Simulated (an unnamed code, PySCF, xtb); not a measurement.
Gas-phase reaction 2 R1 → 3 P1, each structure at its B3LYP-D3(BJ)/def2-SVP stationary point, reached from a drawn start (curvature not checked).
P1, H8O4Si4 (SMILES O1[SiH2]O[SiH2]O[SiH2]O[SiH2]1) (charge 0, multiplicity 1):
```xyz
16

O     -0.76634     1.74928    -0.18628
Si    -2.12961     0.86566     0.12883
O     -1.74142    -0.72927     0.33878
Si    -0.83408    -2.03336    -0.12286
O      0.76641    -1.74964     0.18514
Si     2.12981    -0.86578    -0.12867
O      1.74177     0.72927    -0.33789
Si     0.83393     2.03339     0.12262
H     -2.75854     1.34506     1.38394
H     -3.03937     1.01117    -1.03387
H     -1.02115    -2.27376    -1.57943
H     -1.25751    -3.19622     0.68821
H      3.03897    -1.01190     1.03443
H      2.75941    -1.34449    -1.38370
H      1.25767     3.19599    -0.68867
H      1.02004     2.27442     1.57920
```
R1, H12O6Si6 (SMILES O1[SiH2]O[SiH2]O[SiH2]O[SiH2]O[SiH2]O[SiH2]1) (charge 0, multiplicity 1, Z-matrix in Å and degrees):
```
O
Si 1 1.6605
O 2 1.6488 1 108.65
Si 3 1.6573 2 145.54 1 -34.56
O 4 1.6553 3 110.19 2 28.56
Si 5 1.6566 4 142.22 3 57.94
O 6 1.6532 5 110.10 4 1.60
Si 7 1.6535 6 154.17 5 -72.65
O 8 1.6568 7 110.18 6 -60.91
Si 9 1.6549 8 142.78 7 3.11
O 10 1.6562 9 110.27 8 60.93
Si 11 1.6476 10 147.19 9 18.45
H 2 1.4811 3 108.41 4 -153.70
H 12 1.4817 11 108.58 10 -145.59
H 8 1.4819 7 109.98 6 59.60
H 6 1.4821 7 107.97 8 169.18
H 8 1.4822 15 111.17 9 119.57
H 10 1.4822 9 107.58 8 -179.81
H 6 1.4824 16 111.20 7 120.65
H 4 1.4827 5 107.42 6 177.34
H 4 1.4837 20 111.85 5 -121.34
H 10 1.4843 18 111.83 9 -121.20
H 12 1.4875 14 111.28 11 120.84
H 2 1.4880 13 111.34 3 120.91
```

P less R. No zero-point or thermal terms.

Correlated levels freeze the cores.

The values were computed with the unnamed code with Gaussian orbitals; PySCF for the D3/D4 terms; xtb for the GFN methods. Each number belongs to the level named beside it.

```
level                   reaction energy (kJ/mol)
----------------------  ------------------------
GFN2-xTB                                    63.9
HF/cc-pV(Q+d)Z                             -22.0
B3LYP/def2-TZVPP                           -18.5
B3LYP-D4/def2-TZVPP                         39.9
PBE0/def2-TZVPP                             -2.6
PBE0-D3(BJ)/def2-TZVPP                      32.3
MP2/cc-pV(T+d)Z                       (withheld)
SCS-MP2/cc-pV(Q+d)Z                   (withheld)
CCSD(T)/cc-pV(D+d)Z                   (withheld)
```

Problem. What belongs in the gaps?

Solution. 
- MP2/cc-pV(T+d)Z, reaction energy (kJ/mol): 22.9
- SCS-MP2/cc-pV(Q+d)Z, reaction energy (kJ/mol): 11.8
- CCSD(T)/cc-pV(D+d)Z, reaction energy (kJ/mol): 30.1
